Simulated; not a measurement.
`[F][Zn-]1[O]C(C(F)(F)F)=CC(C(F)(F)F)=[O+]1` + HCl → `FC(F)(F)C1=CC(C(F)(F)F)=[O+][Zn-]([Cl])[O]1` + H–F at 400 K and 1 bar (ligand exchange at a Zn–F bond).

Gas-phase electronic energies from the program, PBE0-D4/def2-TZVP geometries. CCSD(T)/CBS adds triple-zeta CCSD(T) − MP2 to the extrapolated MP2 energy (def2 sets, frozen cores). This one scheme is used for every species. Scalar relativity is left out up to krypton.

```json
{"species": "`[F][Zn-]1[O]C(C(F)(F)F)=CC(C(F)(F)F)=[O+]1`", "CCSD(T)/CBS energy (Eh)": "-2818.20073", "H − E (kJ/mol)": "247.2", "S (J/(mol·K))": "605.6"}
{"species": "HCl", "CCSD(T)/CBS energy (Eh)": "-460.38127", "H − E (kJ/mol)": "29.6", "S (J/(mol·K))": "195.4"}
{"species": "`FC(F)(F)C1=CC(C(F)(F)F)=[O+][Zn-]([Cl])[O]1`", "CCSD(T)/CBS energy (Eh)": "-3178.21291", "H − E (kJ/mol)": "246.4", "S (J/(mol·K))": "616.1"}
{"species": "H–F", "CCSD(T)/CBS energy (Eh)": "-100.39570", "H − E (kJ/mol)": "36.5", "S (J/(mol·K))": "182.2"}
```

H − E and S are ideal-gas, rigid-rotor, harmonic terms from PBE0-D4/def2-TZVP. 1 Eh = 2625.50 kJ/mol, R = 8.31446 J/(mol·K).

By hand: ΔE, ΔH, ΔS and ΔG.

ΔE = (-3178.21291) + (-100.39570) − (-2818.20073) − (-460.38127) = -0.02661 Eh = -69.9 kJ/mol. Δ(H − E) = 246.4 + 36.5 − 247.2 − 29.6 = 6.1, so ΔH = -63.8 kJ/mol. ΔS = 616.1 + 182.2 − 605.6 − 195.4 = -2.7 J/(mol·K). ΔG = -63.8 − 400 × (-2.7)/1000 = -62.7 kJ/mol.

By hand: the equilibrium constant, and the temperature at which ΔG would vanish if ΔH and ΔS stayed fixed.

log₁₀ K = −ΔG/(RT ln 10) = 8.2. ΔG = 0 at ΔH/ΔS = 23630 K, far beyond where these terms or the molecules hold.

The number of gas molecules stays the same, so ΔS is small and ΔH decides. A doubt of 5 kJ/mol in ΔE shifts log₁₀ K by 0.7 here. Modes under 60 cm⁻¹, often nearly free rotors, make the harmonic entropy too high. These are equilibria of isolated gas molecules and say nothing of rates. Largest T1 diagnostic: 0.016 (customary marks: 0.02 for closed shells, 0.045 for open ones).

Wall-clock times of runs on species here (2 to 16 atoms): PBE0-D4/def2-TZVP relaxation (4 runs), 0.65 to 77 s each on 2 to 11 threads, plus one NVIDIA H100 GPU for 2 of the runs; PBE0-D4/def2-TZVP vibrational analysis (4 runs), 1.2 s to 2.5 min each on 2 to 11 threads, plus one NVIDIA H100 GPU for 2 of the runs. The processor was AMD EPYC 7R13 (where recorded). Some hosts were shared with other jobs. The program was a development build.
